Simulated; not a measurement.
Stepwise reaction of `C[O][Ga]([F])[F]` with ammonia, as a gas-phase model of exchange steps in deposition or etching. ΔE in kJ/mol.

Gas-phase electronic energies from the program, PBE0-D4/def2-TZVP geometries. CCSD(T)/CBS adds triple-zeta CCSD(T) − MP2 to the extrapolated MP2 energy (def2 sets, frozen cores). This one scheme is used for every species. DFT in def2-TZVPP. B3LYP here is the variant with VWN-RPA as its local correlation; programs differ in this. For Ga outer-core shells are correlated without core-valence functions, which leaves a few kJ/mol of doubt a bond. Scalar relativity is left out up to krypton. One conformer a species, not always the lowest.

```tsv
step	reaction	PBE-D4	B3LYP-D4	ωB97M-V	CCSD(T)/CBS
1	`C[O][Ga]([F])[F]` + NH₃ → `C[O][Ga]([NH2])[F]` + H–F	34.2	35.6	34.8	25.1
```

Task: Give the row of step 2, `C[O][Ga]([NH2])[F]` + NH₃ → `C[O][Ga]([NH2])[NH2]` + H–F. (Best estimate.)

Result: the program gave:
```
step                                                   reaction  PBE-D4  B3LYP-D4  ωB97M-V  CCSD(T)/CBS
   2  `C[O][Ga]([NH2])[F]` + NH₃ → `C[O][Ga]([NH2])[NH2]` + H–F    58.5      61.0     60.1         49.1
```

Task: By hand: ΔE of the 2 steps together at CCSD(T)/CBS.

Result: (25.1) + (49.1) = 74.2 kJ/mol, or 37.1 kJ/mol a step.

In ΔE each step is higher than the one before. All are uphill at CCSD(T)/CBS. PBE-D4 differs from CCSD(T)/CBS by 9.1 to 9.4 kJ/mol a step. Isolated molecules leave out the surface, adducts and barriers. Largest T1 diagnostic: 0.014.

Wall-clock times of runs on species here (2 to 12 atoms): PBE-D4/def2-TZVPP single point (5 runs), 0.2 to 16 s each; B3LYP-D4/def2-TZVPP single point (5 runs), 0.25 to 18 s each; wB97M-V/def2-TZVPP single point (5 runs), 0.55 to 31 s each; PBE0-D4/def2-TZVP vibrational analysis (4 runs), 1.2 s to 8.5 min each. They ran on 2 to 4 threads of AMD EPYC 7R13 or Intel Xeon at 2.5 GHz (where recorded). Some hosts were shared, so the times are rough. The program was a development build.
